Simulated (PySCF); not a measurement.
A side-by-side comparison of computed properties.

First species: C4H8O3Si.
InChI=1S/C4H8O3Si/c1-3(5)4(6)2-7-8/h2H2,1,8H3

Second species: C7H8F2.
Geometry (GFN2-xTB, Å), atoms numbered from 1 in this order:
```xyz
17
C7H8F2 angstrom
C      2.0655   -1.3896   -1.0115
C      1.4978   -0.7095   -0.2065
C      0.8626    0.1466    0.7715
F      1.5591    0.0698    1.9671
C      0.6094    1.5893    0.2878
C     -0.8895    1.2704    0.1747
C     -0.6622   -0.0418    0.9496
C     -1.2671   -1.3155    0.3908
F     -2.6242   -1.3250    0.6049
H      2.5496   -1.9882   -1.7243
H      1.1226    1.8690   -0.6291
H      0.8433    2.3068    1.0707
H     -1.2058    1.0930   -0.8511
H     -1.5666    1.9811    0.6406
H     -0.9276    0.0522    2.0041
H     -0.8586   -2.2003    0.8910
H     -1.1152   -1.3961   -0.6908
```

Levels: CAM-B3LYP/def2-SVPD for dipole moment, HOMO energy, LUMO energy, HOMO–LUMO gap, static isotropic polarisability and electronic spatial extent ⟨r²⟩ about the centre of nuclear charge; TDDFT CAM-B3LYP/def2-SVPD for lowest singlet excitation; TDA CAM-B3LYP/def2-SVPD for lowest triplet excitation (Tamm–Dancoff); GFN2-xTB for rotational constant A and rotational constant C. Geometries: GFN2-xTB. All species are isolated and taken at one optimised geometry, non-relativistic unless stated; the electronic structure was computed with PySCF and density fitting.

Dipoles, sizes and rotational constants follow the conformer. The torsions of the flexible species, by atom-mapped SMILES:
- `[CH3:1][C:2](=[O:3])[C:4](=[O:5])[CH2:6][O:7][SiH3:8]`: C1–C2–C4–O5 0°, C2–C4–C6–O7 180°, C4–C6–O7–Si8 180°
- `[CH:1]#[C:2][C@@:3]1([F:4])[CH2:5][CH2:6][C@H:7]1[CH2:8][F:9]`: C6–C7–C8–F9 -74°

```csv
property,column X,column Y
dipole moment,0.77 D,2.02 D
HOMO energy,-8.80 eV,-9.57 eV
LUMO energy,-1.44 eV,1.02 eV
HOMO–LUMO gap,7.36 eV,10.59 eV
lowest singlet excitation,2.87 eV,6.19 eV
lowest triplet excitation (Tamm–Dancoff),2.33 eV,5.35 eV
static isotropic polarisability,82.0 au,77.7 au
electronic spatial extent ⟨r²⟩ about the centre of nuclear charge,1686 bohr²,1195 bohr²
rotational constant A,4.669 GHz,2.150 GHz
rotational constant C,0.651 GHz,1.044 GHz
```

**Question.** Which column belongs to which species?

**Answer.** Column X is the first species and column Y the second. The first has 16 atoms and 70 electrons, the second 17 and 68.

**Question.** How does each property change from the first species to the second?

**Answer.** dipole moment +1.25 D; HOMO energy -0.77 eV; LUMO energy +2.46 eV; HOMO–LUMO gap +3.23 eV; lowest singlet excitation +3.32 eV; lowest triplet excitation (Tamm–Dancoff) +3.02 eV; static isotropic polarisability -4.3 au; electronic spatial extent ⟨r²⟩ about the centre of nuclear charge -491 bohr²; rotational constant A -2.519 GHz; rotational constant C +0.393 GHz.

On the first: In wavenumbers S1 is 23100 cm⁻¹ (1 eV = 8065.54 cm⁻¹). The principal polarisabilities are 64.5, 84.6 and 96.9 au; their mean is the isotropic value. GFN2-xTB frequencies show an imaginary mode (35i cm⁻¹), so this geometry is no minimum at that level.

On the second: The principal polarisabilities are 67.1, 74.8 and 91.2 au; their mean is the isotropic value. The polarisability is 11.52 Å³ as a volume (1 au = 0.148185 Å³), or 1.14 au for each of the 68 electrons.

Of two timed runs behind this (TDDFT CAM-B3LYP/def2-SVPD; inputs of 16 to 17 atoms), the shorter took 1.9 min of wall time and the longer 2.1 min, on one thread of Arm Neoverse N1 or Intel Xeon at 2.7 GHz. The hosts were shared, so the times are rough.
